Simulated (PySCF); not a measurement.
Point-charge models of `C(C=C)[P@@](=O)(CC)C` against its computed dipole.

Coordinates (GFN2-xTB, Å) and charges (e) from the PBE0/pcSseg-1 density (PySCF):

| atom | x | y | z | Mulliken | IAO | Hirshfeld | ESP-fitted |
| --- | --- | --- | --- | --- | --- | --- | --- |
| C1 | -3.193 | -0.252 | -0.203 | -0.1430 | -0.3286 | -0.1041 | -0.5320 |
| C2 | -2.064 | -0.916 | -0.036 | -0.2371 | -0.1306 | -0.0337 | -0.0055 |
| C3 | -0.779 | -0.575 | -0.706 | -0.3836 | -0.5166 | -0.1129 | -0.3586 |
| P4 | 0.398 | -0.046 | 0.621 | +0.7804 | +1.5244 | +0.4412 | +0.9731 |
| C5 | -0.327 | 1.493 | 1.305 | -0.4685 | -0.6907 | -0.1660 | -0.7848 |
| O6 | 0.638 | -1.081 | 1.633 | -0.6100 | -0.9356 | -0.4063 | -0.6699 |
| C7 | 1.930 | 0.501 | -0.253 | -0.4684 | -0.5088 | -0.1111 | -0.1451 |
| C8 | 2.659 | -0.705 | -0.821 | -0.2817 | -0.4191 | -0.1163 | -0.2186 |
| H9 | -4.095 | -0.521 | 0.319 | +0.1214 | +0.1546 | +0.0480 | +0.1986 |
| H10 | -3.267 | 0.583 | -0.882 | +0.1057 | +0.1402 | +0.0424 | +0.2105 |
| H11 | -2.008 | -1.748 | 0.653 | +0.1297 | +0.1613 | +0.0512 | +0.1313 |
| H12 | -0.904 | 0.207 | -1.453 | +0.1412 | +0.1481 | +0.0471 | +0.1324 |
| H13 | -0.344 | -1.465 | -1.167 | +0.1742 | +0.1649 | +0.0539 | +0.1362 |
| H14 | -0.471 | 2.253 | 0.545 | +0.1338 | +0.1550 | +0.0466 | +0.1864 |
| H15 | -1.282 | 1.237 | 1.761 | +0.1667 | +0.1728 | +0.0476 | +0.2321 |
| H16 | 0.343 | 1.861 | 2.080 | +0.1574 | +0.1676 | +0.0544 | +0.2058 |
| H17 | 2.547 | 0.990 | 0.506 | +0.1571 | +0.1543 | +0.0488 | +0.0724 |
| H18 | 1.692 | 1.230 | -1.028 | +0.1390 | +0.1441 | +0.0415 | +0.0353 |
| H19 | 2.752 | -1.466 | -0.048 | +0.1432 | +0.1595 | +0.0434 | +0.0733 |
| H20 | 3.655 | -0.432 | -1.166 | +0.1263 | +0.1471 | +0.0448 | +0.0812 |
| H21 | 2.111 | -1.132 | -1.659 | +0.1162 | +0.1359 | +0.0393 | +0.0460 |

Task: What dipole does each set of charges give (1 e·Å = 4.803 D), and what does the density give?

Result: The full density gives (-0.28, 2.70, -2.64) D, 3.79 D in size; dipole vectors point from the negative to the positive end.

```
    scheme     μx    μy     μz  size (D)  share of the full size (%)  angle to the full dipole (°)
  Mulliken  -0.53  3.07  -2.69      4.12                         109                             4
       IAO  -0.39  3.43  -3.31      4.78                         126                             1
 Hirshfeld  -0.32  1.91  -2.00      2.78                          73                             3
ESP-fitted  -0.29  2.71  -2.69      3.83                         101                             0
```

Task: Which set comes closest?

Result: Length of the difference vector: ESP-fitted 0.05 D, Mulliken 0.45 D, IAO 0.99 D, Hirshfeld 1.02 D. Closest: ESP-fitted. ESP charges are fitted to the potential around the molecule, whose slowest-falling term is the dipole's. 

Task: What is left for the Hirshfeld atoms' own dipoles?

Result: The shares of the density sum to the whole, so what Σ q r misses lies in dipoles about the nuclei. The atomic dipoles sum to (-0.28, 2.70, -2.64) − (-0.32, 1.91, -2.00) = (0.04, 0.79, -0.64) D, 1.02 D in size.

Task: With the origin at the mean of the coordinates, (0.000, 0.001, 0.000) Å, which are the largest single terms, by size, of the Mulliken dipole along the direction of the full one?

Result: O6 +5.74, P4 -1.86, H18 +0.98, H11 -0.97, C7 -0.87 D; all 21 atoms together +4.10 D. The single terms depend on the origin, their sum doesn't.

Task: Give the size of the full dipole in other units.

Result: 3.79 D = 1.491 au = 0.789 e·Å = 12.64 × 10⁻³⁰ C·m.

Geometry: GFN2-xTB, one conformer, isolated molecule.

The run behind these numbers computed NMR shieldings as well. On an Arm Neoverse V1 with one thread, shared host with 32 logical CPUs at a one-minute load of 15, this took 51 s wall (grids of density and orbitals included) and 0.92 GiB of memory at its peak.

Shape of the structure used: `[CH2:1]=[CH:2][CH2:3][P@@:4]([CH3:5])(=[O:6])[CH2:7][CH3:8]`: C1–C2–C3–P4 114°, C2–C3–P4–C5 -65°, C3–P4–C7–C8 -72°.
